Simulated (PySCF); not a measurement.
An unknown is described by computed data only.

Formula: Br3HSi.

* Dipole: 0.70 D [PBE0/def2-SVPD]
* UV, first state: lowest singlet excitation: 5.92 eV (209 nm, f = 0.000) [TDDFT PBE0/def2-SVPD]
* 1H NMR: chemical shifts (computed TMS as zero) by class: 6.93 (1 H) ppm [GIAO PBE0/pcSseg-1]
* Valence photoelectron: vertical ionisation energy: 10.53 eV [ΔSCF PBE0/def2-SVPD]
* UV, strongest line: among the 10 lowest singlet transitions: S2/S3 at 6.33 eV (196 nm, f = 0.052 summed over these states) [TDDFT PBE0/def2-SVPD]
* Rotational structure: rotational constants A, B, C: 0.954, 0.944, 0.491 GHz [PBE0-D3(BJ)/def2-SVP]
* Triplet: lowest triplet excitation (Tamm–Dancoff): 5.55 eV [TDA PBE0/def2-SVPD]
* XPS: Si2p3/2 109.3, Si1s 1849.3 eV [ΔSCF SCAN, pcX-2 on the ionised atom, pcseg-1 elsewhere, spin-free X2C, 2p3/2 from a spin–orbit splitting computed afterwards within the 2p shell]
* Polarisability: 89.7 au [PBE0/def2-SVPD]

The electronic properties come from PySCF, for the isolated species, density fitting. Levels stand in brackets. Geometry: PBE0-D3(BJ)/def2-SVP; no solvent, vibrations or thermal averaging. Relativistic effects, spin–orbit coupling among them, are left out (core-ionisation runs apart) although an element past zinc is present. Each NMR value is the plain mean over a class of atoms that symmetry, rotation or inversion makes alike.

Q: What is the compound? Reason from the data.

A: Numbering: `[Br:1][SiH:2]([Br:3])[Br:4]`. Its formula, Br3HSi, gives 0 degrees of unsaturation, so no ring and no π bond. The one hydrogen (6.93 ppm): Si–H hydrogen. The core levels belong to: Si2p3/2 109.3 eV, SiH silicon [Si2]; Si1s 1849.3 eV, SiH silicon [Si2]. No core level of Br was computed. S1 is mainly HOMO→LUMO (weight 0.98); the largest Löwdin shares of the orbital it empties are 0.34 on a bromine bonded to Si and 0.33 on each of 2 atoms of one kind (bromine bonded to Si), of the orbital it fills 0.24 on each of 3 atoms of one kind (bromine bonded to Si) and 0.22 on the SiH silicon. The optimised geometry has point group C3v and is an oblate symmetric top (the spread among constants that symmetry makes equal is optimisation noise). Structure: `Br[SiH](Br)Br`. The assignments are read from this structure; whether some other isomer fits the data as well wasn't checked.

Timing: 4 timed runs behind this (inputs of 5 atoms) took 5.7 to 99 s of wall time each, on one thread (processor not recorded). Among them: PBE0/pcSseg-1 NMR shielding, 14 s; PBE0-D3(BJ)/def2-SVP geometry optimisation, 24 s; TDDFT PBE0/def2-SVPD, 99 s. The times give a sense of scale, and aren't a controlled comparison.
